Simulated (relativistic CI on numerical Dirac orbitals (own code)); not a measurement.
**Radial parameters of Rf⁵⁵⁺**

Method of calculation: Dirac-Coulomb-Breit CI, orbitals from a KLI potential per configuration, a model potential for QED, unscaled Slater integrals (own radial code, finite nucleus).

Slater integrals F^k, G^k are unscaled and averaged over j, outside the closed core [Ar] 3d10; ζ comes from projecting the Hamiltonian with its Breit term on Σ l·s of the shell.

- 4s²4p⁶4d¹⁰4f³: F^2(4f,4f) = 428040, F^4(4f,4f) = 281330, F^6(4f,4f) = 206520, ζ(4f) = 68736 cm⁻¹; <r>(4f) = 0.2498, <r^2>(4f) = 0.07064 (bohr units).
- 4s²4p⁶4d⁹4f⁴: ζ(4d) = 317310, F^2(4f,4f) = 427470, F^4(4f,4f) = 280940, F^6(4f,4f) = 206220, F^2(4d,4f) = 371090, F^4(4d,4f) = 240410, G^1(4d,4f) = 365620, G^3(4d,4f) = 256330, G^5(4d,4f) = 189610, ζ(4f) = 68334 cm⁻¹; <r>(4d) = 0.2711, <r^2>(4d) = 0.08427, <r>(4f) = 0.25, <r^2>(4f) = 0.0708 (bohr units).
- 4s²4p⁵4d¹⁰4f⁴: ζ(4p) = 2.9028e+06, F^2(4f,4f) = 427470, F^4(4f,4f) = 280930, F^6(4f,4f) = 206220, F^2(4p,4f) = 379040, G^2(4p,4f) = 294740, G^4(4p,4f) = 217610, ζ(4f) = 68166 cm⁻¹; <r>(4p) = 0.2668, <r^2>(4p) = 0.08113, <r>(4f) = 0.25, <r^2>(4f) = 0.07081 (bohr units).

Averages of the first 10 configurations, taken without configuration mixing, which lowers the lowest level and can move excited configurations by several eV; other configurations of the list can lie among them:

```json
{"Configuration": "4s²4p⁶4d¹⁰4f³", "Parity": "odd", "States": "364", "Average energy above the lowest level (eV)": "62.0"}
{"Configuration": "4s²4p⁶4d⁹4f⁴", "Parity": "even", "States": "10010", "Average energy above the lowest level (eV)": "492.5"}
{"Configuration": "4s²4p⁵4d¹⁰4f⁴", "Parity": "odd", "States": "6006", "Average energy above the lowest level (eV)": "1056.6"}
{"Configuration": "4s²4p⁶4d¹⁰4f²5s", "Parity": "even", "States": "182", "Average energy above the lowest level (eV)": "663.6"}
{"Configuration": "4s²4p⁶4d¹⁰4f²5p", "Parity": "odd", "States": "546", "Average energy above the lowest level (eV)": "906.9"}
{"Configuration": "4s²4p⁶4d¹⁰4f5s²", "Parity": "odd", "States": "14", "Average energy above the lowest level (eV)": "1283.9"}
{"Configuration": "4s4p⁶4d¹⁰4f⁴", "Parity": "even", "States": "2002", "Average energy above the lowest level (eV)": "1628.7"}
{"Configuration": "4s²4p⁶4d⁹4f³5s", "Parity": "odd", "States": "7280", "Average energy above the lowest level (eV)": "1089.2"}
{"Configuration": "4s²4p⁶4d¹⁰4f5s5p", "Parity": "even", "States": "168", "Average energy above the lowest level (eV)": "1522.5"}
{"Configuration": "4s²4p⁶4d¹⁰4f²5d", "Parity": "even", "States": "910", "Average energy above the lowest level (eV)": "1150.8"}
```

The calculation behind this took 2.2 s of wall time on one thread (processor not recorded).
